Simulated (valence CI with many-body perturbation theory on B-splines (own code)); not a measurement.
## Hs XXVII: electric-dipole lines

Method: valence CI with perturbative core correlation (CI+MBPT): four valence electrons over a frozen Dirac-Fock core [Xe] 4f14 5d10, radial functions for each j: 8 s, 8 p, 9 d, 9 f, 6 g, 3 h, 2 i, with the one-electron correlation potential Σ1, the two-electron term Σ2, the three-electron term Σ3, Breit, model QED; selected CI, second order for the rest, scaled by the run's own slope (own B-spline code, finite nucleus).

No measured spectrum was set against this ion. As an estimate, large intervals hold to a few tenths of a per cent, small ones and those within an open d or f shell to about a per cent. Core correlation moves these levels by up to 13000 cm⁻¹, and in measured spectra 5 to 20 % of such shifts remained as error; rates that hang on mixing are uncertain with them. The start configuration was taken from a lighter ion of the sequence.

Lines 1 to 50 of 197 in falling wavelength, among levels below 15.488 eV, chosen from the strongest by gf and those to the six lowest levels. Wavelengths and rates use the calculated energies. Electric multipoles are in the length gauge, E1 and E2 with the static RPA response of the core. Weak lines are less certain than strong ones. Lines between different terms over intervals too small for the method are left out, as are lines whose strength nearly cancels. Where a level lies close to another of its J and parity, the split of strength between their lines is uncertain. The highest levels of a list are the least certain.

Levels are named by their leading jj configuration (3d3/2^4 stands for four electrons in 3d with j = 3/2), which in mixed levels can hold well under half, so a name can repeat and another be missing. Letters in brackets count levels of one name in rising energy.

```csv
λ vac (nm),Upper,Lower,A (s⁻¹),S (a.u.) with core polarisation,S without
2413,(5f5/2^3 5f7/2) J=4 [a],(5f5/2^2 5f7/2 6s) J=3 [b],4.45e+00,2.78e-04,4.08e-04
1749,(5f5/2^3 6s) J=2 [a],(5f5/2^2 6s^2) J=2,6.87e+01,9.07e-04,1.35e-03
1673,(5f5/2^3 5f7/2) J=8,(5f5/2^2 5f7/2 6s) J=7 [b],2.12e+01,8.34e-04,1.23e-03
1672,(5f7/2^2 6s^2) J=4,(5f5/2 5f7/2^2 6s) J=5,1.46e+01,3.04e-04,4.55e-04
1647,(5f5/2^3 5f7/2) J=3 [b],(5f5/2^2 5f7/2 6s) J=2 [c],3.43e+01,5.29e-04,7.76e-04
1598,(5f5/2^3 5f7/2) J=5 [b],(5f5/2^2 5f7/2 6s) J=5 [d],3.13e+01,6.92e-04,1.02e-03
1536,(5f5/2 5f7/2 6s^2) J=3,(5f5/2^2 5f7/2 6s) J=4 [a],2.14e+01,2.68e-04,3.98e-04
1512,(5f5/2^4) J=2,(5f5/2^3 6s) J=3,6.40e+01,5.47e-04,7.97e-04
1430,(5f5/2^2 5f7/2 6s) J=6 [c],(5f5/2 5f7/2 6s^2) J=6,3.43e+01,6.43e-04,9.53e-04
1371,(5f5/2^3 5f7/2) J=4 [a],(5f5/2^2 5f7/2 6s) J=4 [b],4.76e+01,5.45e-04,7.98e-04
1259,(5f5/2 5f7/2 6s^2) J=2,(5f5/2^2 5f7/2 6s) J=3 [b],5.01e+01,2.47e-04,3.66e-04
1244,(5f5/2^2 5f7/2 6s) J=4 [b],(5f5/2 5f7/2 6s^2) J=3,2.27e+01,1.94e-04,2.90e-04
1206,(5f5/2 5f7/2 6s^2) J=1,(5f5/2^2 5f7/2 6s) J=2 [c],6.62e+01,1.72e-04,2.55e-04
1187,(5f5/2^2 5f7/2 6s) J=2 [d],(5f5/2^3 5f7/2) J=2 [a],8.15e+01,3.37e-04,4.95e-04
1108,(5f5/2^2 5f7/2 6s) J=2 [d],(5f5/2^3 5f7/2) J=3 [a],4.55e+01,1.53e-04,2.27e-04
1039,(5f5/2^3 5f7/2) J=4 [b],(5f5/2^2 5f7/2 6s) J=4 [d],2.37e+02,1.18e-03,1.74e-03
972.0,(5f5/2^3 5f7/2) J=7,(5f5/2^2 5f7/2 6s) J=8,4.67e+01,3.17e-04,4.64e-04
893.7,(5f5/2^2 5f7/2 6s) J=3 [b],(5f5/2 5f7/2 6s^2) J=3,1.23e+02,3.04e-04,4.48e-04
852.7,(5f5/2^2 6s^2) J=4,(5f5/2^3 6s) J=4,9.87e+01,2.72e-04,4.03e-04
824.4,(5f5/2^3 5f7/2) J=3 [a],(5f5/2^2 5f7/2 6s) J=4 [c],1.53e+02,2.96e-04,4.27e-04
814.4,(5f5/2^2 5f7/2 6s) J=5 [d],(5f5/2^3 5f7/2) J=6,2.28e+02,6.69e-04,9.88e-04
790.6,(5f5/2^3 5f7/2) J=3 [a],(5f5/2^2 5f7/2 6s) J=3 [b],1.45e+02,2.48e-04,3.68e-04
740.6,(5f5/2^3 5f7/2) J=8,(5f5/2^2 5f7/2 6s) J=8,2.36e+02,8.04e-04,1.18e-03
728.4,(5f5/2^2 5f7/2 6s) J=2 [d],(5f5/2 5f7/2 6s^2) J=2,7.91e+01,7.54e-05,1.11e-04
689.6,(5f5/2^2 5f7/2^2) J=6,(5f5/2 5f7/2^2 6s) J=7,5.60e+01,1.18e-04,1.76e-04
672.7,(5f5/2^3 5f7/2) J=3 [a],(5f5/2^2 5f7/2 6s) J=2 [b],4.17e+02,4.38e-04,6.42e-04
670.8,(5f5/2^2 5f7/2 6s) J=1 [c],(5f5/2^3 5f7/2) J=1,5.93e+02,2.65e-04,3.87e-04
665.8,(5f5/2^3 5f7/2) J=3 [b],(5f5/2^2 5f7/2 6s) J=4 [c],4.82e+02,4.91e-04,7.14e-04
662.7,(5f5/2^2 5f7/2 6s) J=1 [a],(5f5/2^2 6s^2) J=0,1.77e+02,7.64e-05,1.11e-04
661.7,(5f5/2^3 5f7/2) J=5 [b],(5f5/2^2 5f7/2 6s) J=5 [c],2.53e+02,3.98e-04,5.82e-04
661.1,(5f5/2^3 5f7/2) J=2 [b],(5f5/2^2 5f7/2 6s) J=3 [c],1.93e+02,1.37e-04,2.04e-04
660.5,(5f5/2^3 5f7/2) J=4 [b],(5f5/2^2 5f7/2 6s) J=5 [d],8.49e+02,1.09e-03,1.59e-03
659.1,(5f5/2^3 5f7/2) J=5 [b],(5f5/2^2 5f7/2 6s) J=6 [c],1.04e+03,1.62e-03,2.38e-03
651.9,(5f5/2^3 6s) J=2 [b],(5f5/2^2 6s^2) J=2,2.45e+01,1.67e-05,2.31e-05
643.6,(5f5/2^3 5f7/2) J=3 [b],(5f5/2^2 5f7/2 6s) J=3 [b],3.72e+02,3.43e-04,5.03e-04
628.6,(5f5/2^2 5f7/2 6s) J=5 [d],(5f5/2 5f7/2 6s^2) J=6,1.48e+02,1.99e-04,2.94e-04
627.9,(5f5/2^2 5f7/2 6s) J=6 [b],(5f5/2 5f7/2 6s^2) J=5,1.33e+02,2.11e-04,3.08e-04
616.5,(5f5/2^3 5f7/2) J=7,(5f5/2^2 5f7/2 6s) J=6 [b],6.79e+01,1.18e-04,1.77e-04
614.7,(5f5/2 5f7/2^2 6s) J=6 [b],(5f5/2^3 5f7/2) J=5 [b],4.78e+01,7.12e-05,1.08e-04
605.8,(5f5/2^3 5f7/2) J=4 [a],(5f5/2^2 5f7/2 6s) J=5 [b],1.74e+02,1.72e-04,2.49e-04
580.3,(5f5/2^3 5f7/2) J=2 [a],(5f5/2^2 5f7/2 6s) J=1 [a],4.19e+02,2.02e-04,2.93e-04
579.2,(5f5/2 5f7/2 6s^2) J=4,(5f5/2^2 5f7/2 6s) J=5 [a],4.28e+02,3.69e-04,5.46e-04
571.5,(5f5/2 5f7/2^2 6s) J=7,(5f5/2^3 5f7/2) J=6,1.95e+02,2.70e-04,4.00e-04
563.2,(5f5/2^3 5f7/2) J=3 [b],(5f5/2^2 5f7/2 6s) J=2 [b],1.24e+02,7.62e-05,1.12e-04
549.9,(5f5/2^3 5f7/2) J=4 [a],(5f5/2^2 5f7/2 6s) J=3 [a],2.23e+02,1.65e-04,2.42e-04
503.7,(5f5/2 5f7/2^2 6s) J=6 [a],(5f5/2^3 5f7/2) J=7,2.08e+02,1.70e-04,2.51e-04
500.8,(5f5/2^3 5f7/2) J=4 [b],(5f5/2^2 5f7/2 6s) J=3 [d],5.34e+02,2.98e-04,4.44e-04
500.7,(5f5/2 5f7/2 6s^2) J=1,(5f5/2^2 5f7/2 6s) J=2 [b],1.58e+03,2.93e-04,4.36e-04
495.7,(5f5/2^3 5f7/2) J=6,(5f5/2^2 5f7/2 6s) J=7 [a],2.15e+02,1.68e-04,2.50e-04
484.1,(5f5/2^2 5f7/2 6s) J=2 [c],(5f5/2 5f7/2 6s^2) J=3,1.52e+03,4.27e-04,6.31e-04
```

Cost: the run behind this took 6.8 min on one thread of Intel Xeon at 2.3 GHz. The host was shared with other jobs, which can slow a run.
